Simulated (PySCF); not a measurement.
Compound: 3-(2-pyridyl)-1-propene, C₈H₉N.
Numbering: `[CH2:1]=[CH:2][CH2:3][c:4]1[cH:5][cH:6][cH:7][cH:8][n:9]1`

NICS = −σ at a ghost point: NICS(0) at the centroid of the ring atoms, NICS(1) 1 Å to either side along the normal of their mean plane, zz for the tensor component along that normal. Level: GIAO PBE0/pcSseg-1 (PySCF, non-relativistic, gas phase) on the GFN2-xTB geometry, one conformer.

Ring bond lengths (Å), with Mayer bond orders in brackets: C4–C5 1.393 (1.31), C5–C6 1.383 (1.45), C6–C7 1.387 (1.41), C7–C8 1.385 (1.41), C8–N9 1.322 (1.49), N9–C4 1.325 (1.49).

**Question.** Give the NICS values of each ring in ppm.

**Answer.** 
| ring | type | NICS(0) | NICS(1), two faces | NICS(1)zz, two faces | rms pucker (Å) | centre to ring atoms, mean (Å) |
| --- | --- | --- | --- | --- | --- | --- |
| C4–C5–C6–C7–C8–N9 | 6-membered ring with N; formal bonds all aromatic | -7.2 | -11.2 / -11.1 | -27.9 / -28.2 | 0.00 | 1.37 |

**Question.** What can be read from them?

**Answer.** 
- C4–C5–C6–C7–C8–N9: mean NICS(1)zz -28.1 ppm, shielded. The ring is flat and has no four-coordinate atom; by the NICS criterion it is aromatic.

**Question.** How equal are the bonds by HOMA? HOMA takes Krygowski's 1993 parameters.

**Answer.** 
- C4–C5–C6–C7–C8–N9: HOMA 0.99; the largest term is that of C8–N9, α(R − Ropt)² = 0.01. The geometric and the magnetic index point the same way.

**Question.** At the first NICS(1) probe listed for ring C4–C5–C6–C7–C8–N9, 1 Å off the ring, how large is the induced field along the normal in 7.05 T applied along it?

**Answer.** NICSzz × B0 = -27.9 ppm × 7.05 T = -197 μT, against the applied field.

**Question.** How shielded are the nuclei of the rings and their hydrogens (means over atoms taken as equivalent)?

**Answer.** 
| atoms | environment | σ isotropic (ppm) | principal values of the symmetric part, first atom (ppm) |
| --- | --- | --- | --- |
| C4 | substituted aromatic carbon | 20.4 | -80.2, -5.3, 146.7 |
| C5 | aromatic CH carbon | 57.7 | -53.5, 51.4, 175.4 |
| C6 | aromatic CH carbon | 44.8 | -70.5, 24.4, 180.6 |
| C7 | aromatic CH carbon | 61.1 | -51.2, 54.9, 179.7 |
| C8 | aromatic CH next to a ring nitrogen | 31.9 | -76.9, 26.8, 145.7 |
| N9 | pyridine-type nitrogen | -87.9 | -378.5, -163.3, 278.3 |
| H on C5 | aromatic hydrogen | 24.27 | 20.7, 22.3, 29.8 |
| H on C6 | aromatic hydrogen | 23.82 | 20.6, 23.7, 27.1 |
| H on C7 | aromatic hydrogen | 24.48 | 22.0, 24.2, 27.3 |
| H on C8 | aromatic hydrogen | 22.88 | 18.9, 23.3, 26.5 |

Hardware: one thread of an Arm Neoverse V2, shared host. Cost: 33 s of wall time (grids of density and orbitals included), 1.0 GiB resident at most. This is the whole shielding run at PBE0/pcSseg-1, SCF included.

Conformer computed: `[CH2:1]=[CH:2][CH2:3][c:4]1[cH:5][cH:6][cH:7][cH:8][n:9]1`: C1–C2–C3–C4 121°, C2–C3–C4–C5 -73°.
